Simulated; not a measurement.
The gradient vanishes at this geometry of Hf2O4 (point group Cs).

```xyz
6

O     -0.9804     0.0000    -2.1970
O      0.5056     0.0000    -2.1863
Hf    -0.2667     0.0000    -0.3842
O      1.3880     0.0000     0.8176
O     -1.1279     0.0000     1.4924
Hf     0.4814     0.0000     2.4575
```
Charge 0, spin multiplicity 1.

Task: Is this stationary point a minimum or a saddle point for PBE0-D3(BJ)/def2-TZVP with def2 ECPs, restricted as run? Give the evidence from the Hessian.

Result: Saddle of order 2, 151i, 66i cm⁻¹. Vibrational wavenumbers (cm⁻¹): 151i, 66i, 64, 67, 206, 446, 554, 601, 626, 676, 753, 897. The lowest imaginary mode moves mainly O2, O1, O5. Stepping along it and relaxing lowers the energy by 14.9 kcal/mol: the network is kept, and the end is three-dimensional, 7 bonds (1 Hf with 2 neighbours, 1 Hf with 4 neighbours, 4 O with 2 neighbours) (that point against this one: Hf–O 1.90/1.95/2.01 against 1.87/1.88/1.95/1.96/2.05/2.06 Å; sorted bond angles differing by up to 43°), and the point group is then C2v (minimum). The finite-difference Hessian keeps the D3 coordination weights fixed. Another start of this set ends 76.1 kcal/mol lower than the final point (three-dimensional, 6 bonds (2 Hf with 3 neighbours, 2 O with 1 neighbour, 2 O with 2 neighbours); C2v). Spin–orbit coupling is left out, which matters for heavy atoms. The multiplicity was held at 1; other spin states were not compared, and one may lie lower.
